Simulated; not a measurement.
Hg2+, 78 electrons, occupied as [Xe] 4f14 5d10. Method: scalar-relativistic Kohn-Sham, LDA (Slater exchange, Perdew-Wang correlation), spin-polarised, spherical densities, finite nucleus; Fermi nuclear charge, rms radius 5.4648 fm; computed with a radial shooting solver on a logarithmic mesh with Libxc functionals.

Local quantities along the radius. ELF = 1/(1 + alpha^2) is the electron localisation function; alpha = (tau - tau_W)/tau_unif compares the Pauli kinetic energy density with that of the uniform gas (summed over spins); 4 pi r^2 rho is in e/bohr; -r V(r) is the screened charge that the Kohn-Sham potential of spin up presents (atomic units). tau is taken from the large components.

r (bohr)     ELF    alpha  4 pi r^2 rho  -r V(r)
0.0008468  1.000  0.02192         8.584    79.57
0.001138   0.999  0.02355         13.26    79.41
0.001543   0.999  0.02622         20.37    79.20
0.002074   0.999  0.03037         30.23    78.92
0.002789   0.999  0.03708         43.56    78.55
0.00375    0.998  0.04842         60.30    78.05
0.005082   0.995  0.06961         79.71    77.37
0.006832   0.988   0.1105         97.46    76.50
0.009186   0.962   0.1991         109.1    75.38
0.01235    0.858   0.4071         110.4    73.95
0.01674    0.565   0.8768         102.9    72.08
0.0225     0.341    1.389         98.83    69.80
0.03026    0.427    1.158         112.6    66.99
0.04068    0.676   0.6921         139.9    63.57
0.05513    0.725   0.6153         149.4    59.37
0.07412    0.475    1.050         127.6    54.59
0.09965    0.373    1.297         119.2    49.14
0.134      0.657   0.7229         139.1    43.13
0.1816     0.641   0.7488         118.8    36.56
0.2441     0.285    1.585         79.09    30.00
0.3282     0.579   0.8536         88.61    23.48
0.4413     0.703   0.6498         81.30    17.49
0.5933     0.410    1.199         42.40    12.65
0.8041     0.400    1.224         24.90    8.824
1.081      0.669   0.7041         19.01    6.053
1.453      0.569   0.8700         10.33    4.232
1.954      0.306    1.505         3.825    3.245
2.648      0.086    3.253        0.8941    2.732
3.561      0.009    10.27        0.1157    2.420
4.787      0.000    59.90      0.006056    2.193

On this mesh the ELF has minima near r = 0.023, 0.086, 0.24, 0.69 bohr, which separate the shells, and maxima near 0.047 (0.74), 0.16 (0.72), 0.38 (0.71), 1.1 (0.67).

The run behind this took 0.3 s of wall time on one thread of Intel Xeon Platinum 8375C. The host was shared with other jobs.
